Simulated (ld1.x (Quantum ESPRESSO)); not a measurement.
## BLYP ultrasoft dataset for americium (Am), scalar-relativistic all-electron reference.

```json
{
  "Element": "Am (Z = 95)",
  "Generator": "ld1.x (Quantum ESPRESSO) 7.5",
  "Type": "ultrasoft",
  "Functional": "BLYP",
  "Relativity": "scalar-relativistic",
  "Frozen core": "[Xe] 4f14 5d10",
  "Valence charge": "17",
  "Reference configuration": "5f7 6s2 6p6 6d0 7s2 7p0",
  "Partial waves": "6s (bound): rcut 2.10, rcutus 2.25 bohr; 7s (bound): rcut 2.10, rcutus 2.25 bohr; 6p (bound): rcut 2.30, rcutus 2.60 bohr; 7p (bound, empty): rcut 2.30, rcutus 2.60 bohr; 6d (bound, empty): rcut 3.05, rcutus 4.20 bohr; 6d channel at 0.25 Ry: rcut 3.05, rcutus 4.20 bohr; 5f (bound): rcut 1.05, rcutus 1.30 bohr; 5f channel at 0.6 Ry: rcut 1.05, rcutus 1.30 bohr",
  "Local potential": "all-electron potential smoothed inside 1.85 bohr (lloc = -2)",
  "Core correction": "a·sin(br)/r model core inside 0.95 bohr",
  "Augmentation charge": "PSQ, radius 0.80 bohr"
}
```

All-electron outer shells of the reference configuration (BLYP, scalar-relativistic, ld1.x):

| shell | level (eV) | outermost node (bohr) | outermost maximum (bohr) |
| --- | --- | --- | --- |
| 5p | -232.53 | 0.39 | 0.67 |
| 5d | -110.91 | 0.41 | 0.75 |
| 6s | -50.63 | 0.73 | 1.26 |
| 6p | -22.65 | 0.83 | 1.52 |
| 7s | -3.78 | 1.66 | 3.39 |
| 5f | -2.30 | 0.41 | 0.96 |
| 6d | -1.06 | 1.01 | 2.48 |
| 7p | -0.85 | 2.15 | 5.25 |

Estimate the cutoffs (Ry, on a coarse ladder) from which the occupation-weighted sum of valence levels, in a spherical-Bessel basis at the reference potential, stays within 10 and 1 mRy of its value at 400 Ry.

100 Ry and 180 Ry.

Does the potential have ghost states?

No extra level below or beside the all-electron valence levels (s, p, d, f tested).

Is the overlap operator S = 1 + Σ q|β⟩⟨β| positive definite (Bessel basis up to 400 Ry)?

Yes: its lowest eigenvalue is 0.03 (s channel).

Which valence shell sets the plane-wave cutoff?

5f: its level needs 110 Ry to come within 1 mRy, against 18 Ry for 7s.

Its largest configuration-test error is -5.6 meV (5f7 6s2 6p6 6d0 7s1 7p0). Test run stopped at test 2 of 7 (negative rho).

The run behind this took 2.6 s of wall time on one thread (processor not recorded).
